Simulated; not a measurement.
**Question.** Predict a relaxed structure of MnCl tetrapyrazinoporphyrazine (C24H8ClMnN16), charge 0, quintet, at PBE-D4/def2-SVP.

**Answer.** 
```xyz
50

C     1.8194   -1.3554   -6.0375
C     2.6153   -0.1853   -5.8927
N     2.6349    0.5576   -4.7779
C     1.8357    0.0820   -3.8143
C     1.0454   -1.0805   -3.9581
N     1.0160   -1.8225   -5.0726
C     0.3228   -1.2593   -2.6971
N    -0.5169   -2.2544   -2.4752
C    -1.1768   -2.4040   -1.3409
N    -1.1265   -1.6034   -0.2119
C    -1.9780   -2.1177    0.7515
N    -2.2165   -1.6467    1.9623
C    -1.6449   -0.5554    2.4387
N    -0.7243    0.2690    1.8136
C    -0.3817    1.3031    2.6687
N     0.4622    2.2952    2.4493
C     1.1221    2.4450    1.3148
N     1.0778    1.6398    0.1890
C     1.9228    2.1586   -0.7779
N     2.1613    1.6872   -1.9883
C     1.5860    0.5992   -2.4673
N     0.6742   -0.2316   -1.8378
C     2.5470    3.3730   -0.2488
N     3.4229    4.2048   -0.8268
C     3.7841    5.2228   -0.0343
C     3.2804    5.4032    1.2837
N     2.3983    4.5716    1.8542
C     2.0463    3.5521    1.0604
C    -1.1280    1.1416    3.9184
N    -1.1221    1.9005    5.0217
C    -1.9371    1.4414    5.9810
C    -2.7326    0.2712    5.8358
N    -2.7403   -0.4800    4.7264
C    -1.9182   -0.0208    3.7742
C    -2.6204   -3.3186    0.2134
N    -3.5168   -4.1355    0.7814
C    -3.8861   -5.1471   -0.0157
C    -3.3815   -5.3274   -1.3334
N    -2.4905   -4.5024   -1.8995
C    -2.1190   -3.4978   -1.0955
H     1.8480   -1.9208   -6.9855
H     3.2548    0.1468   -6.7293
H     4.5082    5.9479   -0.4457
H     3.6180    6.2665    1.8837
H    -1.9800    2.0172    6.9222
H    -3.3859   -0.0510    6.6656
H    -4.6219   -5.8638    0.3895
H    -3.7305   -6.1824   -1.9388
Mn    0.1857   -0.1370    0.0899
Cl    1.8870   -1.3966    0.9135
```
Point group C4v (tolerance 0.1 Å). The metal has 5 neighbours: N 1.99 Å, N 1.99 Å, N 1.99 Å, N 1.99 Å, Cl 2.27 Å. This is one stationary point.

Single mean-field runs in def2-SVP are fitted with def2-universal-jkfit.

Cost: the PBE-D4/def2-SVP relaxation behind this (50 atoms in its input) took 45 s (wall time) on one NVIDIA H100 GPU, with 2 threads of AMD EPYC 7R13. The command was `dft run in.yaml --threads 2 --pin off --events-out ev --progress --plain --max-ram 22528MiB --backend cuda --devices 0, --max-vram 18GiB`. The host and GPU were shared, so the time is rough. The program was a development build.
